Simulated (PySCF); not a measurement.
Si(H)(NHSiH3)2(Me) (CH12N2Si3), SMILES C[SiH](N[SiH3])N[SiH3].

Geometry: r2SCAN-D4/def2-SVP. One conformer was computed; it need not be the lowest.

Two levels are set side by side: TDA-PBE/def2-SVPD (PySCF) and TDA-PBE0/def2-SVPD (PySCF). Vertical, same geometry. The lowest singlet is HOMO→LUMO 98 % with PBE and HOMO→LUMO 91 % with the other functional; states are paired by order. Differences are taken from unrounded values.

```json
[
 {"quantity": "lowest singlet excitation (eV)", "TDA-PBE": "5.27"},
 {"quantity": "lowest triplet excitation (TDA) (eV)", "TDA-PBE": "5.13"}
]
```

Question: These are the TDA-PBE values. What does TDA-PBE0 give? (The exact figures need the calculation; the answer reports its results.)

Answer: 
```
quantity                              TDA-PBE0  TDA-PBE minus TDA-PBE0
------------------------------------  --------  ----------------------
lowest singlet excitation (eV)            6.12                   -0.84
lowest triplet excitation (TDA) (eV)      5.86                   -0.72
```

A lower first singlet is the usual sign of a functional without exact exchange. Differences between two approximate levels are no errors against the true value.

Rough cost on one machine, each run with all the roots and properties that it gave: TDA-PBE0 against TDA-PBE about 3 times.
